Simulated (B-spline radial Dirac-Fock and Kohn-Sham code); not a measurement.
## Compton profile of Es³⁺

System: einsteinium as Es³⁺ in the configuration [Rn] 5f8 7s2 (an excited configuration).

Calculated with a radial B-spline solver, using the impulse approximation on Dirac-Fock densities. pz is in atomic units of momentum; subshell profiles are per electron, for a selection of subshells; open shells are spread over both j values by their weights.

| pz | J total | J 3d5/2 | J 4p1/2 | J 5s1/2 | J 7s1/2 |
| --- | --- | --- | --- | --- | --- |
| 0 | 11.10 | 0.0230 | 0.0636 | 0.202 | 1.07 |
| 0.1 | 10.98 | 0.0230 | 0.0636 | 0.202 | 1.01 |
| 0.2 | 10.63 | 0.0230 | 0.0636 | 0.201 | 0.860 |
| 0.3 | 10.16 | 0.0230 | 0.0636 | 0.198 | 0.653 |
| 0.4 | 9.660 | 0.0230 | 0.0636 | 0.195 | 0.449 |
| 0.5 | 9.209 | 0.0230 | 0.0636 | 0.191 | 0.284 |
| 0.6 | 8.836 | 0.0230 | 0.0636 | 0.186 | 0.176 |
| 0.8 | 8.271 | 0.0230 | 0.0636 | 0.175 | 0.0935 |
| 1 | 7.779 | 0.0230 | 0.0636 | 0.161 | 0.0876 |
| 1.2 | 7.266 | 0.0230 | 0.0635 | 0.145 | 0.0797 |
| 1.4 | 6.763 | 0.0230 | 0.0634 | 0.129 | 0.0588 |
| 1.6 | 6.320 | 0.0230 | 0.0633 | 0.113 | 0.0366 |
| 1.8 | 5.953 | 0.0230 | 0.0631 | 0.0976 | 0.0208 |
| 2 | 5.651 | 0.0230 | 0.0629 | 0.0831 | 0.0123 |
| 2.5 | 5.029 | 0.0230 | 0.0619 | 0.0536 | 0.00783 |
| 3 | 4.427 | 0.0230 | 0.0602 | 0.0352 | 0.00729 |
| 4 | 3.298 | 0.0230 | 0.0549 | 0.0232 | 0.00289 |
| 5 | 2.547 | 0.0230 | 0.0469 | 0.0226 | 0.00102 |
| 7 | 1.842 | 0.0228 | 0.0278 | 0.0132 | 0.000770 |
| 10 | 1.199 | 0.0218 | 0.00899 | 0.00330 | 0.000158 |
| 15 | 0.6048 | 0.0175 | 0.00460 | 0.00221 | 9.07e-05 |
| 20 | 0.3491 | 0.0116 | 0.00338 | 0.000551 | 2.31e-05 |
| 30 | 0.1432 | 0.00367 | 0.000533 | 0.000273 | 1.01e-05 |
| 40 | 0.07005 | 0.00100 | 0.000259 | 0.000116 | 4.38e-06 |
| 60 | 0.02339 | 8.69e-05 | 0.000177 | 1.10e-05 | < 1e-6 |
| 100 | 0.005793 | 1.90e-06 | 3.20e-05 | 7.12e-06 | < 1e-6 |

J(0) = 11.10. The 7s1/2 subshell gives the largest part, 19 %.

Mean momentum ⟨p⟩ by subshell (a.u.): 1s1/2 129, 2s1/2 45.8, 2p1/2 59.0, 2p3/2 45.1, 3s1/2 22.4, 3p1/2 26.6, 3p3/2 22.4, 3d3/2 26.9, 3d5/2 25.7, 4s1/2 12.0, 4p1/2 13.6, 4p3/2 11.9, 4d3/2 13.4, 4d5/2 12.9, 4f5/2 14.3, 4f7/2 14.0, 5s1/2 6.21, 5p1/2 6.70, 5p3/2 5.89, 5d3/2 6.07, 5d5/2 5.84, 5f5/2 5.06, 5f7/2 4.94, 6s1/2 2.77, 6p1/2 2.84, 6p3/2 2.38, 7s1/2 1.09.
